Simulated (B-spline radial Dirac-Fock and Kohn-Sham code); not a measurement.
Satellites and hypersatellites of the K lines of Th⁵⁺

System: Th⁵⁺ in the configuration [Xe] 4f14 5d10 6s2 6p5.

Input of the calculation (task.json; shells as n, l, electrons):

```json
{"items": [{
  "Z": 90,
  "q": 5,
  "cfg": [[1, 0, 2], [2, 0, 2], [2, 1, 6], [3, 0, 2], [3, 1, 6], [3, 2, 10], [4, 0, 2], [4, 1, 6], [4, 2, 10], [4, 3, 14], [5, 0, 2], [5, 1, 6], [5, 2, 10], [6, 0, 2], [6, 1, 5]],
  "A": 232,
  "rrms": 5.7848,
  "do": ["binding", "quiet", "double"]
}]}
```

Launch: `python xray_run.py task.json out`

Model: relaxed Dirac-Fock hole states (ΔSCF) with Breit and QED corrections and a finite nucleus. Program: a radial atomic solver. Each two-hole energy is an average over J within one jj subconfiguration, not an observable level; in light atoms, where LS coupling holds, the j-resolved values are not observed lines, and for a K spectator the Kα1 hypersatellite is nearly forbidden. No correlation.

Lines without a spectator: Kα2 (K-L2) 89949.8 eV, Kα1 (K-L3) 93342.4 eV, Kβ3 (K-M2) 104805.0 eV, Kβ1 (K-M3) 105589.1 eV. Shifts in eV with one spectator hole (a dash: not computed, or left out as unreliable):

| spectator hole | Kα2 | Kα1 | Kβ3 | Kβ1 |
| --- | --- | --- | --- | --- |
| K (1s) | +1347.4 | +1507.4 | +1762.0 | +1800.4 |
| L2 (2p1/2) | +187.8 | +270.2 | – | +471.3 |
| L3 (2p3/2) | +110.2 | +132.9 | +300.6 | – |
| M2 (3p1/2) | – | +46.0 | +79.1 | +94.8 |
| M3 (3p3/2) | +18.36 | – | +56.4 | +59.2 |
| M4 (3d3/2) | +5.30 | +2.62 | – | – |
| M5 (3d5/2) | -1.05 | +4.45 | – | – |

Run: 57 s of CPU time on 1 thread of Neoverse-V1 (shared host), peak memory 0.63 GiB.
